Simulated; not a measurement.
Kinetic energies: the exact non-interacting value of the Kohn-Sham orbitals and orbital-free approximations, in hartree. Species: Nd37+ [Ar] 3d5; Nb13+ [Ar] 3d10. All-electron calculation, non-relativistic Kohn-Sham, exchange-only PBE, spin-polarised, spherical densities, point nucleus. Program: a radial shooting solver on a logarithmic mesh with Libxc functionals. Every spin shell is full or empty, so the densities are truly spherical. Functionals are evaluated on that one density, not self-consistently.

functional        Nd37+    Nb13+
exact           8300.91  3697.05
Thomas-Fermi     7825.3   3488.2
von Weizsacker   3697.7   1672.7
TF + vW           11523   5160.9
TF + vW/9        8236.2   3674.0
TF + vW/5        8564.9   3822.7
LC94             8295.9   3701.3
revAPBEK         8317.5   3711.4
Perdew 92        8237.0   3674.4
Thakkar          8248.0   3680.7
Pearson          8203.4   3660.3
LKT               10037   4487.3
PG1              9677.1   4323.5
DePristo-Kress   8286.2   3696.6

Of two timed runs behind this, the shorter needed 0.11 s of wall time and the longer 0.12 s, on one thread (processor not recorded).
